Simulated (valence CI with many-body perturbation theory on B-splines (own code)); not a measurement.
The numbers below are computed, except where a source is named.
**Ladder of approximations for Lv102+**

Level of theory: configuration interaction combined with many-body perturbation theory (CI+MBPT): four valence electrons over a frozen Dirac-Fock core [Ne], a basis of 11 s, 11 p, 9 d, 7 f, 5 g, 2 h, 1 i functions for each j, with the one-electron correlation potential Σ1, the two-electron term Σ2, the three-electron term Σ3, Breit, model QED; selected CI, second order for the rest (own B-spline code, finite nucleus).

No measured spectrum was set against this ion. As an estimate, large intervals hold to a few tenths of a per cent, small ones and those within an open d or f shell to about a per cent. The start configuration was taken from a lighter ion of the sequence.

Each rung adds one term. CI alone is the Dirac-Coulomb CI over the frozen core; QED comes last and gives the full result, which names the levels. Energies are above (3s^2 3p1/2^2) J=0 on the same rung, in × 10³ cm⁻¹.

Levels are named by their leading jj configuration (3d3/2^4 stands for four electrons in 3d with j = 3/2), which in mixed levels can hold well under half, so a name can repeat and another be missing. Letters in brackets count levels of one name in rising energy.

| Level | CI alone | + Σ1 | + Σ2 | + Σ3 | + Breit | Full |
| --- | --- | --- | --- | --- | --- | --- |
| (3s^2 3p1/2 3p3/2) J=1 | 29941 | 29948 | 29953 | 29953 | 29611 | 29604 |
| (3s^2 3p1/2 3p3/2) J=2 | 30061 | 30068 | 30073 | 30073 | 29713 | 29706 |
| (3s 3p1/2^2 3p3/2) J=2 | 32597 | 32600 | 32603 | 32604 | 32455 | 32285 |
| (3s 3p1/2^2 3p3/2) J=1 | 32928 | 32931 | 32932 | 32932 | 32754 | 32609 |
| (3s^2 3p1/2 3d3/2) J=2 | 33166 | 33169 | 33172 | 33170 | 32814 | 32742 |
| (3s^2 3p1/2 3d3/2) J=1 | 33919 | 33922 | 33917 | 33914 | 33624 | 33528 |
| (3s 3p1/2^2 3d3/2) J=1 | 35864 | 35863 | 35863 | 35862 | 35744 | 35510 |
| (3s 3p1/2^2 3d3/2) J=2 | 36002 | 36000 | 36000 | 35998 | 35864 | 35630 |
| (3s^2 3p1/2 3d5/2) J=2 | 38680 | 38688 | 38688 | 38685 | 38261 | 38201 |
| (3s^2 3p1/2 3d5/2) J=3 | 38753 | 38761 | 38762 | 38759 | 38305 | 38245 |
| (3s 3p1/2^2 3d5/2) J=3 | 41351 | 41354 | 41352 | 41350 | 41117 | 40893 |
| (3s 3p1/2^2 3d5/2) J=2 | 41568 | 41571 | 41569 | 41566 | 41349 | 41125 |
| (3s^2 3p3/2^2) J=2 | 60152 | 60167 | 60176 | 60176 | 59500 | 59484 |
| (3s^2 3p3/2^2) J=0 | 60423 | 60437 | 60447 | 60446 | 59792 | 59776 |
| (3s 3p1/2 3p3/2^2) J=2 [a] | 62356 | 62365 | 62376 | 62376 | 61894 | 61720 |
| (3s 3p1/2 3p3/2^2) J=3 | 62677 | 62687 | 62696 | 62695 | 62177 | 62002 |
| (3s 3p1/2 3p3/2^2) J=0 | 62745 | 62755 | 62765 | 62765 | 62282 | 62122 |
| (3s 3p1/2 3p3/2^2) J=2 [b] | 62993 | 63003 | 63010 | 63009 | 62460 | 62315 |
| (3s 3p1/2 3p3/2^2) J=1 [a] | 63019 | 63029 | 63036 | 63035 | 62512 | 62359 |
| (3s 3p1/2 3p3/2^2) J=1 [b] | 63194 | 63204 | 63208 | 63207 | 62732 | 62554 |
| (3s^2 3p3/2 3d3/2) J=3 | 63706 | 63717 | 63721 | 63719 | 63027 | 62945 |
| (3s^2 3p3/2 3d3/2) J=1 | 63827 | 63837 | 63838 | 63836 | 63213 | 63107 |
| (3s^2 3p3/2 3d3/2) J=2 | 63831 | 63841 | 63841 | 63839 | 63228 | 63109 |
| (3s^2 3p3/2 3d3/2) J=0 | 63823 | 63833 | 63836 | 63833 | 63214 | 63116 |
| (3s 3p1/2 3p3/2 3d3/2) J=2 [a] | 65377 | 65383 | 65392 | 65391 | 64945 | 64696 |
| (3s 3p1/2 3p3/2 3d3/2) J=0 [a] | 65442 | 65448 | 65458 | 65457 | 65018 | 64774 |
| (3s 3p1/2 3p3/2 3d3/2) J=1 [a] | 65493 | 65499 | 65507 | 65506 | 65043 | 64801 |
| (3s 3p1/2 3p3/2 3d3/2) J=3 [a] | 65610 | 65616 | 65624 | 65623 | 65123 | 64882 |
| (3p1/2^2 3p3/2^2) J=2 | 65763 | 65769 | 65772 | 65772 | 65398 | 65104 |
| (3s 3p1/2 3p3/2 3d3/2) J=4 | 65896 | 65902 | 65909 | 65907 | 65372 | 65130 |
| (3s 3p1/2 3p3/2 3d3/2) J=2 [b] | 66058 | 66064 | 66069 | 66067 | 65555 | 65327 |

Question: How does the ionisation energy move along the ladder, and which term matters most?

Answer: CI alone 21473, + Σ1 21475, + Σ2 21475, + Σ3 21475, + Breit 21410, + QED 21402 eV. The largest step is Breit, -65 eV.

Time and hardware: the calculation behind this needed 3.8 min on one thread of Arm Neoverse V1. The host was shared, so the time is rough.
